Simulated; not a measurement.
Th+, configuration [Rn] 6d2 7s0.5 7p0.5 (fractional occupations, a model configuration).

Calculated with a radial shooting solver on a logarithmic mesh with Libxc functionals: Dirac Kohn-Sham, LDA (Slater exchange, Perdew-Wang correlation), spin-unpolarised, spherical densities, finite nucleus; open shells fill j = l - 1/2 first; Fermi nuclear charge, rms radius 5.7848 fm.

Energy parts (eV):
total: -721330.33
kinetic: 871983.91
electron-nucleus: -1850776.27
Hartree: 269587.47
exchange-correlation: -12125.45

Orbitals (lengths in bohr, moments of r in powers of bohr):
orbital,occ.,eigenvalue (eV),<1/r>,<r^2>
1s1/2,2,-109589.2,117.7,0.0002791
2s1/2,2,-20308.26,29.63,0.004125
2p1/2,2,-19592.83,29.62,0.002851
2p3/2,4,-16163.84,22.21,0.004019
3s1/2,2,-5093.311,10.81,0.02668
3p1/2,2,-4763.232,10.73,0.02399
3p3/2,4,-3978.056,8.771,0.03015
3d3/2,4,-3441.906,8.677,0.02268
3d5/2,6,-3280.610,8.273,0.02433
4s1/2,2,-1283.955,4.630,0.1245
4p1/2,2,-1135.508,4.525,0.1244
4p3/2,4,-932.8834,3.848,0.1527
4d3/2,4,-692.6764,3.667,0.1532
4d5/2,6,-655.1777,3.525,0.1623
4f5/2,6,-339.7733,3.248,0.1589
4f7/2,8,-330.2118,3.195,0.1636
5s1/2,2,-287.9004,2.039,0.5449
5p1/2,2,-231.0982,1.928,0.5957
5p3/2,4,-184.3608,1.679,0.7328
5d3/2,4,-100.8548,1.454,0.9487
5d5/2,6,-93.9848,1.402,1.009
6s1/2,2,-52.0831,0.8659,2.633
6p1/2,2,-35.6297,0.7678,3.301
6p3/2,4,-27.6746,0.6665,4.225
6d3/2,2,-9.3823,0.4474,9.401
6d5/2,0,-8.7845,0.4277,10.23
7s1/2,0.5,-9.8697,0.3346,15.89
7p1/2,0.5,-6.5697,0.2751,23.17
7p3/2,0,-5.5935,0.2452,28.82

The highest occupied level is 7p1/2 at -6.570 eV. The configuration is held as typed, so some empty levels lie below it. The density falls to 0.001 e/bohr^3 at r = 5.00 bohr. The electron density at the nucleus is 5.194e+06 e/bohr^3. Summed over all electrons, <r^2> = 87.61 bohr^2, which gives a Langevin (diamagnetic) susceptibility term of -69.4 x 10^-6 cm^3/mol.

Time and hardware: the calculation behind this needed 0.24 s on one thread (processor not recorded).
